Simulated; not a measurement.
Reactions of C$_{2}$H$_{7}$ClGaNO, SMILES `C[N](C)[Ga]([OH])[Cl]`.

Gas-phase electronic energies from the program, PBE0-D4/def2-TZVP geometries. CCSD(T)/CBS is the MP2 limit (def2-TZVPP, def2-QZVPP) plus CCSD(T) − MP2 in def2-TZVPP, frozen cores. This one scheme is used for every species. DFT in def2-TZVPP. No spin–orbit coupling; open shells (•) take unrestricted orbitals. For Ga outer-core shells are correlated without core-valence functions, which leaves a few kJ/mol of doubt a bond. Scalar relativity is left out up to krypton. Each species was taken in one conformer, which may not be the lowest.

| reaction | CCSD(T)/CBS(def2) (kJ/mol) |
| --- | --- |
| `C[N](C)[Ga]([OH])[Cl]` → `[OH][GaH][Cl]` + `C=NC` | 151 |
| `C[N](C)[Ga]([OH])[Cl]` + HCl → `[OH][Ga]([Cl])[Cl]` + dimethylamine | ? |
| `C[N](C)[Ga]([OH])[Cl]` + H₂S → `C[N](C)[Ga]([OH])[SH]` + HCl | 34 |
| `C[N](C)[Ga]([OH])[Cl]` + H₂ → `[OH][GaH][Cl]` + dimethylamine | ? |
| `C[N](C)[Ga]([OH])[Cl]` + `O[SiH]` → `[OH][Ga]([OH])[Cl]` + `CN(C)[SiH]` | -8 |
| `C[N](C)[Ga]([OH])[Cl]` + `BC` → `[OH][GaH][Cl]` + `CBN(C)C` | -114 |
| `C[N](C)[Ga]([OH])[Cl]` + H₂O → `[OH][Ga]([OH])[Cl]` + dimethylamine | -4 |
| `C[N](C)[Ga]([OH])[Cl]` + silanol → `[OH][Ga]([Cl])[O][SiH3]` + dimethylamine | -21 |
| `C[N](C)[Ga]([OH])[Cl]` + HCl → `C[N](C)[Ga]([Cl])[Cl]` + H₂O | ? |
| `C[N](C)[Ga]([OH])[Cl]` → `[OH][Ga][Cl]`• + `C[N]C`• | 358 |

(1) Fill in the missing values. (An estimate is asked.)

Largest T1 diagnostic: 0.016, for `O[SiH]`.

## Answers

(1) The program gave: `C[N](C)[Ga]([OH])[Cl]` + HCl → `[OH][Ga]([Cl])[Cl]` + dimethylamine: -60.6 kJ/mol; `C[N](C)[Ga]([OH])[Cl]` + H₂ → `[OH][GaH][Cl]` + dimethylamine: +22.2 kJ/mol; `C[N](C)[Ga]([OH])[Cl]` + HCl → `C[N](C)[Ga]([Cl])[Cl]` + H₂O: -62.3 kJ/mol.

Wall times of runs on species here (2 to 15 atoms): PBE0-D4/def2-TZVPP single point (20 runs), 0.05 to 6.5 s each on 2 to 4 threads, plus one NVIDIA H100 GPU for 2 of the runs; PBE0-D4/def2-TZVP vibrational analysis (17 runs), 0.15 s to 2.8 min each on 2 to 4 threads, plus one NVIDIA H100 GPU for one of the runs. They ran on various AMD EPYC and Arm Neoverse processors (where recorded). Some hosts and some GPUs were shared, so the times are rough. The program was a development build.
